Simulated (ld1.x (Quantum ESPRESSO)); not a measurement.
# PBE RRKJ dataset for thorium, non-relativistic all-electron reference.

```
Element                 : Th (Z = 90)
Generator               : ld1.x (Quantum ESPRESSO) 7.5
Type                    : norm-conserving RRKJ (Kleinman–Bylander form)
Functional              : PBE
Relativity              : non-relativistic
Frozen core             : [Xe] 4f14 5d10
Valence charge          : 12
Reference configuration : 5f0 6s2 6p6 6d2 7s1 7p1
Partial waves           : 6s (bound): rc 2.20 bohr; 6p (bound): rc 2.45 bohr; 6d (bound): rc 2.50 bohr; 5f (bound, empty): rc 1.35 bohr
Local potential         : all-electron potential smoothed inside 2.50 bohr (lloc = -1)
Core correction         : a·sin(br)/r model core inside 1.35 bohr
rho0                    : 0.005
```

Occupied shells without a wave of their own: 7p, 7s. They enter only through the test configuration that unscreens the potential, and ld1.x also counts them in the model core charge.

* Cutoffs needed: 30 Ry and 40 Ry (the cutoffs (Ry, on a coarse ladder) from which the occupation-weighted sum of valence levels, in a spherical-Bessel basis at the reference potential, stays within 10 and 1 mRy of its value at 400 Ry) The cutoffs count occupied waves only; the empty 5f level needs 80 Ry at the loose tolerance.
* Ghost test: no extra level below or beside the all-electron valence levels (s, p, d, f tested) (spherical-Bessel basis up to 400 Ry, 20 bohr box)
* Largest excitation error: -888 meV (all-electron minus pseudo) for 5f0 6s2 6p6 6d0 7s0 7p0, out of 7 test configurations

ld1.x takes every shell without a wave as core, so the model core holds the 7p, 7s electrons as well and exchange and correlation see them twice. This cancels in the reference configuration, but the file is broken for other ones, and its errors say nothing about a proper core correction.

The calculation behind this needed 1.6 s of wall time on one thread (processor not recorded).
